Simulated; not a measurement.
Isolated molecules relaxed with PBE0-D4/def2-TZVP; ΔE leaves out vibrations. CCSD(T)/CBS is the MP2 limit (def2-TZVPP, def2-QZVPP) plus CCSD(T) − MP2 in def2-TZVPP, frozen cores. This one scheme is used for every species. DFT in def2-TZVPP. One conformer a species, not always the lowest. Close contacts that the SMILES don't draw, and that count in the energies: S···B 2.17 Å in `CBC(F)S`.

Reaction (formal exchange of groups at a C–B bond): `OBC(F)S` + `BC` → `CBC(F)S` + `BO`

`OBC(F)S`:

Z-matrix (Å, degrees):
```
C
B 1 1.589
S 1 1.790 2 109.8
F 1 1.403 2 109.4 3 122.9
H 1 1.094 2 110.7 3 -120.0
O 2 1.340 1 118.9 3 -118.1
H 2 1.194 1 121.7 3 62.7
H 3 1.344 1 97.3 2 -163.5
H 6 0.966 2 111.5 1 0.4
```

`BC`:

Z-matrix (Å, degrees):
```
C
B 1 1.548
H 1 1.091 2 115.2
H 1 1.105 2 103.3 3 -114.8
H 1 1.091 2 115.2 3 130.4
H 2 1.199 1 120.9 3 -157.0
H 2 1.199 1 120.9 3 26.7
```

`CBC(F)S`:

Z-matrix (Å, degrees):
```
C
B 1 1.571
H 1 1.097 2 107.6
H 1 1.092 2 112.5 3 117.1
H 1 1.092 2 114.2 3 -118.3
C 2 1.551 1 121.4 3 97.6
S 2 2.174 1 111.1 3 161.9
H 2 1.198 1 122.3 3 -71.7
F 6 1.358 2 120.9 1 -9.3
H 6 1.088 2 123.3 1 -158.9
H 7 1.342 2 99.7 1 156.6
```

`BO`:

Z-matrix (Å, degrees):
```
B
O 1 1.348
H 1 1.196 2 116.8
H 1 1.202 2 120.7 3 -180.0
H 2 0.961 1 113.5 3 180.0
```

| level | ΔE (eV) |
| --- | --- |
| ωB97M-V | -0.06 |
| CCSD/CBS(def2) | 0.00 |

Problem. What does CCSD(T)/CBS give? (Best estimate.)

Solution. The calculation gave: -0.06 eV. The listed levels differ from it by 0.00, 0.06 eV.

Largest T1 diagnostic among the species: 0.014.

In def2-TZVPP, CCSD(T) changes the Hartree–Fock value by −0.31 eV (the triples alone add −0.06 eV) and MP2 changes it by −0.37 eV. From PBE to PBE0 (25 % exact exchange), in def2-TZVPP and without D4, ΔE moves by +0.05 eV. The D4 term adds −0.04 eV with B3LYP and −0.02 eV with PBE0; it sums over pairs of atoms, weighted by their polarisabilities, and B3LYP, whose exchange is more repulsive, gets the larger term.

B3LYP here is the variant with VWN-RPA as its local correlation; programs differ in this.

CCSD(T)/CBS has its own doubt, a few kJ/mol and more with outer-core shells, so smaller differences from it don't rank the levels.

Wall times of runs on species here (5 to 11 atoms): PBE0-D4/def2-TZVPP single point (4 runs), 0.65 to 3.5 s each on 2 to 4 threads; B97M-V/def2-TZVPP single point (3 runs), 2.5 to 13 s each on 2 threads; PBE0-D4/def2-TZVP relaxation (4 runs), 3.9 to 34 s each on 2 to 4 threads; CCSD(T)/def2-QZVPP single point (2 runs), 6.5 to 37 s each on 2 threads, plus one NVIDIA H100 GPU for one of the runs; PBE0-D4/def2-TZVP vibrational analysis (3 runs), 13 s to 2.6 min each on 2 threads; CCSD(T)/def2-TZVPP single point (4 runs), 2.5 s to 2.7 min each on 2 to 4 threads. The processor was Arm Neoverse V2 (where recorded). Some hosts and some GPUs were shared, and the program was a development build.
